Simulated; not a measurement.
Results at the PBE0-D4/def2-TZVP geometry: HOMO–LUMO gap (ωB97M-V/def2-TZVPP) 11.08 eV; size of the dipole moment (ωB97M-V/def2-TZVPP) 1.21 D; HOMO energy (PBE/def2-TZVPP) -6.53 eV.

Each molecule was computed in one conformer, which needn't be the lowest.

(1) Which molecule gave them?
A. `O[SiH](O)[SiH2][SiH3]`
B. `BCCN`
C. `C=N[SiH2]Cl`
D. `C1=CS[SiH2]1`

Answers

(1) A. The others give `C=N[SiH2]Cl`: 10.88, 1.21, -6.20; `C1=CS[SiH2]1`: 10.10, 1.37, -5.49; `BCCN`: 9.78, 1.33, -5.35.

Wall times of runs on species here: PBE0-D4/def2-TZVP vibrational analysis (3 runs), 98 s to 2.6 min each. They ran on 2 threads of Arm Neoverse V1 or Arm Neoverse V2. Shared hosts; development build.
